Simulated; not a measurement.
The numbers below are computed, except where a source is named.
Q: Th22+, 68 electrons, occupied as [Xe] 4f14 (the NIST ground configuration). Code: a radial shooting solver on a logarithmic mesh with Libxc functionals. Model: Dirac Kohn-Sham, exchange-only PBE, spin-unpolarised, spherical densities, finite nucleus; Fermi nuclear charge, rms radius 5.7848 fm. Some entries of the table are withheld. Estimate them.

orbital,occ.,eigenvalue (eV),r(max) (bohr)
1s1/2,2,-110176.8,0.008453
2s1/2,2,-20824.65,(1)
2p1/2,2,-20103.87,0.03601
2p3/2,4,-16670.29,0.04469
3s1/2,2,-5588.185,0.1415
3p1/2,2,-5257.070,0.1311
3p3/2,4,-4469.353,0.1483
3d3/2,4,(2),(3)
3d5/2,6,(4),(5)
4s1/2,2,(6),0.3149
4p1/2,2,-1615.381,0.3109
4p3/2,4,-1410.372,0.3444
4d3/2,4,(7),0.3322
4d5/2,6,(8),0.3419
4f5/2,6,-815.4336,0.2915
4f7/2,8,-805.4857,0.2957
5s1/2,2,-732.8518,0.6443
5p1/2,2,-672.4255,0.6598
5p3/2,4,-616.1996,0.7203

A: 
(1) 2s1/2 r(max) (bohr): 0.05021
(2) 3d3/2 eigenvalue (eV): -3934.843
(3) 3d3/2 r(max) (bohr): 0.1143
(4) 3d5/2 eigenvalue (eV): -3772.907
(5) 3d5/2 r(max) (bohr): 0.1189
(6) 4s1/2 eigenvalue (eV): -1764.556
(7) 4d3/2 eigenvalue (eV): -1169.671
(8) 4d5/2 eigenvalue (eV): -1131.410

The calculation behind this took 0.12 s of wall time on one thread (processor not recorded).
